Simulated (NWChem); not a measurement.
# BH2OCl2F; SMILES of its parts FB(Cl)Cl.O

```xyz
7

B      0.2116     0.0346     0.1839
F      1.0193    -0.0035     1.2687
Cl    -0.6556     1.5834    -0.0780
Cl    -0.7633    -1.4895    -0.0799
O      1.3321    -0.0818    -1.0663
H      1.2100    -0.9752    -1.4310
H      2.2137    -0.0458    -0.6613
```
Atoms are numbered in this order, from 1.

Computed with NWChem. Pople sets run with spherical d functions. Coordinates come from a PBE0/def2-SVP optimisation. Vzz is the largest principal value of the second derivative of the potential at the nucleus (NWChem prints the opposite sign); η is the asymmetry. Non-relativistic.

```csv
level,Vzz B1 (a.u.),η B1,Vzz Cl3 (a.u.),η Cl3,Vzz Cl4 (a.u.),η Cl4,Vzz O5 (a.u.),η O5
Hartree-Fock/6-31G*,0.198,0.19,2.247,0.07,2.078,0.16,-1.539,0.58
Hartree-Fock/def2-TZVP,0.205,0.25,2.454,0.08,2.302,0.16,-1.585,0.58
PBE/def2-SVP,0.154,0.19,2.195,0.08,2.048,0.24,-1.519,0.54
PBE/6-31G*,0.153,0.19,2.295,0.09,2.121,0.22,-1.466,0.52
```
